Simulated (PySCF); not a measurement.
**Orbital picture of AtBr⁺**

TPSSh at R = 2.515 Å; At def2-SVP with ECP60, Br def2-SVP; scalar-relativistic core potentials (PySCF 2.14). State: ²Π (doublet), unpaired electrons π ↑. Only the outer orbitals are listed, counted within each symmetry, core potentials removing the inner ones.

```tsv
spin	orbital	occ.	ε (eV)	on At (%)	main shells (%)
α	10σ	1	-29.17	62	60 At s, 35 Br s
α	11σ	1	-26.52	39	61 Br s, 37 At s
α	12σ	1	-17.28	42	54 Br p, 40 At p
α	6π	1	-15.89	44	56 Br p, 43 At p
α	6π	1	-15.27	37	63 Br p, 36 At p
α	7π	1	-14.04	57	57 At p, 43 Br p
α	7π	1	-13.31	64	64 At p, 36 Br p
α	13σ	0	-10.52	60	56 At p, 40 Br p
α	14σ	0	-0.42	86	62 At s, 22 At d, 9 Br s
α	8π	0	0.23	78	78 At d, 20 Br d
β	10σ	1	-28.76	58	56 At s, 39 Br s
β	11σ	1	-26.03	43	57 Br s, 42 At s
β	12σ	1	-17.09	41	55 Br p, 38 At p
β	6π	1	-15.11	34	65 Br p, 34 At p
β	6π	1	-14.97	34	66 Br p, 33 At p
β	7π	1	-13.09	66	66 At p, 34 Br p
β	7π	0	-12.35	67	67 At p, 33 Br p
β	13σ	0	-10.28	61	57 At p, 39 Br p
β	14σ	0	-0.08	83	63 At s, 19 At d, 11 Br s
```

Which are the highest filled and the lowest empty level, where do they sit, and how wide is the gap?

Highest filled β 7π at -13.09 eV (in %: 66 At p, 34 Br p); lowest empty β 7π at -12.35 eV (in %: 67 At p, 33 Br p); the gap at TPSSh is 0.74 eV. Both belong to one degenerate shell, split only by its one-sided filling, so this is no excitation gap.

```json
{
 "bond order (Mayer)": "1.50",
 "⟨S²⟩": "0.751",
 "charge on At (Mulliken, basis-dependent)": "0.79",
 "charge on At (Löwdin, basis-dependent)": "0.74",
 "dipole moment (positive dipole points towards Br; it is taken about the centre of mass and depends on that origin)": "-0.48 D"
}
```

Spin–orbit coupling is left out, which matters for elements this heavy, above all for dissociation energies. The state was picked by a PBE0 search and need not be the measured ground state.
